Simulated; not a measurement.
Values are calculated unless marked as measured or tabulated.
Species: Fr35+. Configuration: [Kr] 4d10 4f6. Level of theory: Dirac Kohn-Sham, PBE, spin-unpolarised, spherical densities, point nucleus; open shells fill j = l - 1/2 first (a radial shooting solver on a logarithmic mesh with Libxc functionals).

Radial electron density D(r) = 4 pi r^2 rho(r):

```
   r/bohr * D(r) (the largest magnitude, 166, reaches the edge; | marks zero)
 0.002183 |               *
 0.002481 |                 *
 0.002797 |                   *
 0.003154 |                      *
 0.003556 |                         *
 0.004009 |                            *
 0.004521 |                               *
 0.005097 |                                  *
 0.005747 |                                    *
 0.006531 |                                       *
 0.007364 |                                         *
 0.008303 |                                          *
 0.009362 |                                          *
  0.01056 |                                          *
   0.0119 |                                          *
  0.01342 |                                        *
  0.01513 |                                       *
   0.0172 |                                      *
  0.01939 |                                     *
  0.02186 |                                      *
  0.02465 |                                       *
  0.02779 |                                          *
  0.03133 |                                              *
  0.03533 |                                                  *
  0.03983 |                                                     *
  0.04527 |                                                      *
  0.05104 |                                                     *
  0.05755 |                                                  *
  0.06489 |                                               *
  0.07316 |                                            *
  0.08249 |                                           *
    0.093 |                                             *
   0.1049 |                                                *
   0.1192 |                                                   *
   0.1344 |                                                  *
   0.1515 |                                              *
   0.1708 |                                       *
   0.1926 |                               *
   0.2172 |                          *
   0.2448 |                          *
   0.2761 |                            *
   0.3138 |                             *
   0.3538 |                            *
   0.3989 |                       *
   0.4497 |                *
   0.5071 |         *
   0.5717 |    *
   0.6446 | *
   0.7268 |*
    0.826 *
   0.9314 *
     1.05 *
    1.184 *
```

D(r) has 4 maxima, at r = 0.00974, 0.0456, 0.125, 0.316 bohr, and minima at 0.0195, 0.0812, 0.237 bohr, inside which lie 2.05, 11.03, 30.09 electrons.

Time and hardware: the run behind this took 0.13 s of wall time on one thread (processor not recorded).
